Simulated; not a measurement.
`[NH2][Y]([F])[F]` + NH₃ → `[NH2][Y]([NH2])[F]` + H–F at 500 K and 1 bar (ligand exchange at a Y–F bond).

Program: an electronic-structure code. Geometries: PBE0-D4/def2-TZVP. ΔE: electronic, gas phase. CCSD(T)/CBS is the MP2 limit (def2-TZVPP, def2-QZVPP) plus CCSD(T) − MP2 in def2-TZVPP, frozen cores. This one scheme is used for every species. Elements past krypton have def2 core potentials. For Y outer-core shells are correlated without core-valence functions, which leaves a few kJ/mol of doubt a bond. One conformer a species, not always the lowest.

| species | CCSD(T)/CBS energy (Eh) | H − E (kJ/mol) | S (J/(mol·K)) |
| --- | --- | --- | --- |
| `[NH2][Y]([F])[F]` | -293.95464 | 111.0 | 386.2 |
| NH₃ | -56.50880 | 108.2 | 211.8 |
| `[NH2][Y]([NH2])[F]` | -250.01747 | 176.9 | 410.2 |
| H–F | -100.39570 | 39.4 | 188.7 |

H − E and S are ideal-gas, rigid-rotor, harmonic terms from PBE0-D4/def2-TZVP, for one conformer and one mirror image of each species. 1 Eh = 2625.50 kJ/mol, R = 8.31446 J/(mol·K).

Question: By hand: ΔE, ΔH, ΔS and ΔG.

Answer: ΔE = (-250.01747) + (-100.39570) − (-293.95464) − (-56.50880) = 0.05027 Eh = 132.0 kJ/mol. Δ(H − E) = 176.9 + 39.4 − 111.0 − 108.2 = -2.9, so ΔH = 129.1 kJ/mol. ΔS = 410.2 + 188.7 − 386.2 − 211.8 = 0.9 J/(mol·K). ΔG = 129.1 − 500 × (0.9)/1000 = 128.7 kJ/mol.

Question: By hand: the equilibrium constant, and the temperature at which ΔG would vanish if ΔH and ΔS stayed fixed.

Answer: log₁₀ K = −ΔG/(RT ln 10) = -13.4. ΔG = 0 at ΔH/ΔS = 143444 K, far beyond where these terms or the molecules hold.

The number of gas molecules stays the same, so ΔS is small and ΔH decides. A doubt of 5 kJ/mol in ΔE shifts log₁₀ K by 0.5 here. Other conformers and mirror images would add mixing entropy, several J/(mol·K) or more a flexible species. Modes under 60 cm⁻¹, often nearly free rotors, make the harmonic entropy too high. These are equilibria of isolated gas molecules and say nothing of rates. Largest T1 diagnostic: 0.014 (customary marks: 0.02 for closed shells, 0.045 for open ones).

Wall-clock times of runs on species here (2 to 8 atoms): PBE0-D4/def2-TZVPP single point (4 runs), 0.15 to 2.1 s each on 2 to 4 threads; CCSD(T)/def2-QZVPP single point (2 runs), 0.75 to 10 s each on 2 threads; PBE0-D4/def2-TZVP relaxation (4 runs), 0.76 to 21 s each on 2 to 4 threads; MP2/def2-QZVPP single point (2 runs), 5.5 to 9.6 s each on 4 threads; PBE0-D4/def2-TZVP vibrational analysis (4 runs), 1.2 to 65 s each on 2 to 4 threads; CCSD(T)/def2-TZVPP single point (4 runs), 0.25 to 91 s each on 2 to 4 threads. They ran on AMD EPYC 7R13 or Arm Neoverse V1 (where recorded). Some hosts were shared with other jobs. The program was a development build.
